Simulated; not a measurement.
Calculated with an electronic-structure code (gas phase, PBE0-D4/def2-TZVP geometries, no zero-point term in ΔE). CCSD(T)/CBS adds triple-zeta CCSD(T) − MP2 to the extrapolated MP2 energy (def2 sets, frozen cores). Elements past krypton have def2 core potentials. For Hf, Sn outer-core shells are correlated without core-valence functions, which leaves a few kJ/mol of doubt a bond. One conformer a species, not always the lowest.

`C[O][Sn]([O]C)([O]C)[O]C` + `C[N](C)[Hf]([OH])([Cl])[N](C)C` → `C[O][Hf]([Cl])([N](C)C)[N](C)C` + `C[O][Sn]([OH])([O]C)[O]C`  (substitution at a C–O bond)

`C[O][Sn]([O]C)([O]C)[O]C`:

Z-matrix (Å, degrees):
```
C
O 1 1.412
H 1 1.097 2 112.4
H 1 1.093 2 107.6 3 -118.9
H 1 1.097 2 112.4 3 122.3
Sn 2 1.944 1 119.4 3 -61.2
O 6 1.944 2 112.2 1 -58.4
O 6 1.944 2 104.3 1 -179.9
O 6 1.944 2 112.1 1 58.5
C 7 1.412 6 119.4 2 -58.7
C 8 1.412 6 119.4 2 -179.9
C 9 1.412 6 119.4 2 58.3
H 10 1.097 7 112.4 6 61.4
H 10 1.097 7 112.4 6 -60.9
H 10 1.093 7 107.6 6 -179.7
H 11 1.097 8 112.4 6 -61.2
H 11 1.097 8 112.4 6 61.1
H 11 1.093 8 107.6 6 180.0
H 12 1.097 9 112.4 6 -61.0
H 12 1.093 9 107.6 6 -179.8
H 12 1.097 9 112.4 6 61.3
```

`C[N](C)[Hf]([OH])([Cl])[N](C)C`:

```xyz
22

C    -2.525    1.449   -0.072
N    -1.360    0.657   -0.389
C    -1.399    0.121   -1.724
Hf    0.010    0.494    1.094
O    -0.732   -0.387    2.645
Cl    0.794    2.707    1.582
N     1.498   -0.652    0.359
C     1.990   -1.941    0.771
C     2.248   -0.080   -0.737
H    -2.465    1.854    0.947
H    -3.452    0.861   -0.134
H    -2.628    2.312   -0.745
H    -1.455    0.920   -2.479
H    -2.273   -0.529   -1.874
H    -0.505   -0.472   -1.927
H    -1.482   -0.678    3.155
H     1.933   -2.673   -0.047
H     1.403   -2.325    1.608
H     3.041   -1.889    1.090
H     2.197   -0.710   -1.636
H     3.307    0.055   -0.479
H     1.857    0.908   -1.010
```

`C[O][Hf]([Cl])([N](C)C)[N](C)C`:

Z-matrix (Å, degrees):
```
Hf
C 1 2.939
C 1 3.174 2 76.4
N 1 2.030 2 94.6 3 7.7
C 1 3.165 2 46.3 3 -112.3
O 1 1.917 2 135.0 3 -117.7
Cl 1 2.399 2 93.7 3 115.9
C 1 2.956 2 118.7 3 18.3
N 1 2.019 2 26.5 3 -111.0
H 2 1.100 1 125.8 3 30.9
H 2 1.098 1 72.6 3 -67.9
H 2 1.099 1 124.4 3 -166.7
H 3 1.100 1 122.8 2 -128.7
H 3 1.092 1 82.2 2 -22.7
H 3 1.100 1 123.4 2 83.7
H 5 1.100 1 123.9 2 73.4
H 5 1.099 1 122.1 2 -74.1
H 5 1.092 1 82.1 2 179.7
C 6 1.389 1 164.3 2 145.7
H 8 1.098 1 72.9 2 154.5
H 8 1.099 1 125.3 2 55.9
H 8 1.100 1 125.0 2 -106.2
H 19 1.096 6 111.1 1 -25.8
H 19 1.095 6 110.6 1 94.7
H 19 1.095 6 110.3 1 -145.8
```

`C[O][Sn]([OH])([O]C)[O]C`:

```xyz
18

C    -0.347    2.534    0.822
O    -1.261    1.467    0.977
Sn   -0.955   -0.251    0.124
O    -2.678   -1.070   -0.212
O     0.074    0.139   -1.484
C     0.472   -0.902   -2.351
O     0.036   -1.542    1.187
C     1.375   -1.274    1.542
H     0.553    2.389    1.431
H    -0.040    2.676   -0.219
H    -0.843    3.447    1.163
H    -3.393   -0.433   -0.126
H     1.125   -0.470   -3.114
H    -0.383   -1.366   -2.856
H     1.032   -1.689   -1.831
H     1.448   -0.482    2.298
H     1.795   -2.188    1.969
H     1.993   -0.986    0.682
```

| species | HF/def2-TZVPP energy (Eh) |
| --- | --- |
| `C[O][Sn]([O]C)([O]C)[O]C` | -671.46271 |
| `C[N](C)[Hf]([OH])([Cl])[N](C)C` | -850.14475 |
| `C[O][Hf]([Cl])([N](C)C)[N](C)C` | -889.17918 |
| `C[O][Sn]([OH])([O]C)[O]C` | -632.43482 |

Q: Work out ΔE.

A: ΔE = (-889.17918) + (-632.43482) − (-671.46271) − (-850.14475) = -0.00654 Eh = -17.2 kJ/mol. CCSD(T)/CBS gives -13.0 kJ/mol.

Largest T1 diagnostic among the species: 0.014.

Leaving LDA and LC-ωPBE aside and taking each functional with its dispersion term where it has one, the values, not all of them listed here, spread over 4.3 kJ/mol, from PBE-QIDH to revPBE-D4. At CCSD(T), def2-SVP lies −3.4 kJ/mol from the extrapolated value and def2-TZVPP −2.7 kJ/mol.

Wall times of runs on species here (18 to 25 atoms): PBE0-D4/def2-TZVPP single point (4 runs), 2.4 to 16 s each; revPBE-D4/def2-TZVPP single point (4 runs), 2.3 to 9.5 s each; CCSD(T)/def2-SVP single point (4 runs), 2.9 to 12 s each; LC-wPBE/def2-TZVPP single point (4 runs), 3 to 14 s each; CCSD(T)/def2-TZVPP single point (4 runs), 34 s to 3.8 min each; PBE0-D4/def2-TZVP relaxation (4 runs), 17 s to 5.1 min each. They ran on one NVIDIA H100 GPU, with 4 threads of AMD EPYC 7R13 (where recorded). Some hosts and some GPUs were shared, and the program was a development build.
